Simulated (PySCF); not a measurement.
# Ionisation energy of Rn by level of theory

Rn [Rn] (1S) → Rn+ [Xe] 4f14 5d10 6s2 6p5 (2P), as a difference of total energies. Calculation: PySCF 2.14, in def2-TZVPPD with the def2 core potential (60 electrons) (7s6p4d2f, 59 functions); a scalar-relativistic core potential. Correlated levels: valence and next inner shell: nothing frozen outside the core potential. The calculations carry no spin-orbit coupling.

```json
{"method": "UHF", "ionisation energy (eV)": "10.760"}
{"method": "MP2 (valence and next inner shell)", "ionisation energy (eV)": "11.671"}
{"method": "SCS-MP2 (valence and next inner shell)", "ionisation energy (eV)": "11.557"}
{"method": "CCSD (valence and next inner shell)", "ionisation energy (eV)": "11.491"}
{"method": "CCSD(T) (valence and next inner shell)", "ionisation energy (eV)": "11.541"}
```

Question: How much does correlation contribute at CCSD(T) (valence and next inner shell)?

Answer: 11.541 − (10.760) = 0.781 eV, measured against UHF.

The reference lies between the lowest fine-structure levels, while these numbers refer to the centres of the terms.

Errors of the correlated levels include the incompleteness of this basis.

For comparison: 10.748 eV (measured; NIST Atomic Spectra Database, ionization energies).
